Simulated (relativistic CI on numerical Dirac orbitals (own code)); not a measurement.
Inner-shell lines of Se¹¹⁺

Method of calculation: Dirac-Coulomb-Breit CI, orbitals from a KLI potential per configuration, a model potential for QED, valence Slater integrals scaled by 0.85 (own radial code, finite nucleus).

CI space (outside the closed core 1s2 2p6 3s2 3p6): 2s2 3d5, 2s 3d5 4p. Levels of other configurations are missing.

The table holds the strongest lines. The upper levels have an inner-shell vacancy. Auger decay, open to those above the ionisation limit, is not computed, and radiative decays to configurations outside the model are missing too. Absolute energies can be off by a few tenths of a per cent, so close lines can change order. LS names give the leading component, which can be well under half, for lower levels too. Brackets number the levels in order of energy.

| E (eV) | Upper | Lower | A (s⁻¹) | gA (s⁻¹) |
| --- | --- | --- | --- | --- |
| 1785.62 | 2s 3d5 4p 6P°_7/2 [41] | 2s2 3d5 6S_5/2 [1] | 2.05e+12 | 1.64e+13 |
| 1787.49 | 2s 3d5 4p 4H°_13/2 [73] | 2s2 3d5 4G_11/2 [3] | 1.94e+12 | 2.71e+13 |
| 1787.62 | 2s 3d5 4p 4F°_9/2 [77] | 2s2 3d5 4G_11/2 [3] | 1.51e+12 | 1.51e+13 |
| 1787.66 | 2s 3d5 4p 4H°_11/2 [80] | 2s2 3d5 4G_9/2 [5] | 1.96e+12 | 2.35e+13 |
| 1787.87 | 2s 3d5 4p 4H°_9/2 [84] | 2s2 3d5 4G_7/2 [4] | 1.96e+12 | 1.96e+13 |
| 1787.90 | 2s 3d5 4p 4F°_9/2 [107] | 2s2 3d5 4D_7/2 [9] | 1.66e+12 | 1.66e+13 |
| 1788.04 | 2s 3d5 4p 4H°_7/2 [85] | 2s2 3d5 4G_5/2 [2] | 2.10e+12 | 1.68e+13 |
| 1788.66 | 2s 3d5 4p 4G°_11/2 [94] | 2s2 3d5 4G_11/2 [3] | 2.09e+12 | 2.51e+13 |
| 1788.69 | 2s 3d5 4p 4G°_9/2 [96] | 2s2 3d5 4G_9/2 [5] | 1.78e+12 | 1.78e+13 |
| 1789.59 | 2s 3d5 4p 2K°_15/2 [156] | 2s2 3d5 2I_13/2 [14] | 1.97e+12 | 3.15e+13 |
| 1789.95 | 2s 3d5 4p 2K°_13/2 [161] | 2s2 3d5 2I_11/2 [13] | 2.50e+12 | 3.50e+13 |
| 1790.47 | 2s 3d5 4p 4H°_13/2 [265] | 2s2 3d5 2H_11/2 [23] | 1.05e+12 | 1.46e+13 |
| 1790.51 | 2s 3d5 4p 2I°_13/2 [176] | 2s2 3d5 2I_13/2 [14] | 1.94e+12 | 2.72e+13 |
| 1790.75 | 2s 3d5 4p 2I°_11/2 [180] | 2s2 3d5 2I_11/2 [13] | 1.42e+12 | 1.71e+13 |
| 1790.77 | 2s 3d5 4p 2H°_11/2 [396] | 2s2 3d5 2G_9/2 [32] | 2.20e+12 | 2.64e+13 |
| 1790.78 | 2s 3d5 4p 2H°_11/2 [273] | 2s2 3d5 2H_11/2 [23] | 1.26e+12 | 1.51e+13 |
| 1790.94 | 2s 3d5 4p 2F°_7/2 [308] | 2s2 3d5 2F_7/2 [28] | 1.74e+12 | 1.39e+13 |
| 1791.25 | 2s 3d5 4p 2H°_9/2 [401] | 2s2 3d5 2G_7/2 [33] | 1.46e+12 | 1.46e+13 |
| 1791.44 | 2s 3d5 4p 2F°_7/2 [439] | 2s2 3d5 2D_5/2 [36] | 2.33e+12 | 1.86e+13 |
| 1791.55 | 2s 3d5 4p 2F°_5/2 [442] | 2s2 3d5 2D_3/2 [37] | 2.34e+12 | 1.40e+13 |

Time and hardware: the run behind this took 0.64 s on one thread (processor not recorded).
